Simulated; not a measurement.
Computed with PBE0-D3(BJ)/def2-SVP // PBE-D3(BJ)/def2-SVP. Isolated molecules, 0 K electronic values unless said otherwise. The LUMOs here lie above the vacuum level and def2-SVP has no diffuse functions, so the LUMO energies, their small shift and the absolute gaps depend on the basis; the HOMO is the safer guide.

Reference species: C10H16 rod of 1 cage `C1C2CC3CC1CC(C2)C3` (neutral, multiplicity 1).

```json
{
  "HOMO–LUMO gap": "9.07 eV",
  "LUMO": "1.26 eV",
  "HOMO": "-7.81 eV"
}
```

After one change: the HOMO–LUMO gap decreases by 0.75 eV; the LUMO goes up by 0.04 eV; the HOMO rises by 0.79 eV.

Which change was made? The new species is one of these.
A) C14H20 rod of 2 cages `C1C2CC3C4CC5CC(C14)C(C2)C3C5`
B) C22H28 rod of 4 cages `C1C2CC3C4CC56CC7CC8C9CC(C2)(C(C14)C85)C3C6C9C7`
C) C30H36 rod of 6 cages `C1C2CC3C4CC56CC78CC9CC%10C%11CC%12%13CC(C2)(C(C14)C5C%12C%107)C3C6C%13C8C%11C9`
D) C38H44 rod of 8 cages

B, C22H28 rod of 4 cages `C1C2CC3C4CC56CC7CC8C9CC(C2)(C(C14)C85)C3C6C9C7`
